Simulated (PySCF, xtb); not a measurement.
C₄H₂ClFSi, SMILES C#C[Si](F)(Cl)C#C.

Harmonic wavenumbers (cm⁻¹) from GFN2-xTB in xtb at its own minimum, in rising order: 75, 92, 106, 159, 182, 261, 282, 306, 313, 463, 652, 680, 683, 686, 692, 748, 820, 2215, 2217, 3362, 3363.

What does ωB97X-D3(BJ)/def2-SVP (PySCF) give at its own minimum? (Estimate from the structure and the level; the computed values follow.)

90, 113, 122, 181, 241, 313, 350, 390, 403, 523, 687, 736, 784, 785, 791, 791, 935, 2209, 2209, 3469, 3469. Paired by order, the mean absolute difference is 60 cm⁻¹ and the zero-point energies are 26.2 and 28.0 kcal/mol.
